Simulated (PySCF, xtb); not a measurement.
In(H)(vinyl)2 (C4H7In), SMILES C=[CH][InH][CH]=C. The values are those of a single conformer.

Harmonic wavenumbers (cm⁻¹) from GFN2-xTB in xtb at its own minimum, in rising order: 45, 50, 81, 157, 212, 311, 354, 417, 419, 435, 496, 904, 906, 944, 952, 1014, 1015, 1185, 1191, 1354, 1387, 1400, 1631, 1632, 2952, 2953, 2991, 2994, 3005, 3005.

Problem. What does PBE-D3(BJ)/def2-SVP (PySCF) give at its own minimum? (Estimate from the structure and the level; the computed values follow.)

Solution. 43, 58, 86, 205, 256, 359, 387, 418, 469, 478, 537, 946, 946, 953, 959, 1011, 1014, 1203, 1209, 1365, 1367, 1593, 1594, 1695, 3021, 3021, 3062, 3063, 3111, 3111. Paired by order, the mean absolute difference is 42 cm⁻¹ and the zero-point energies are 52.0 and 53.7 kcal/mol.
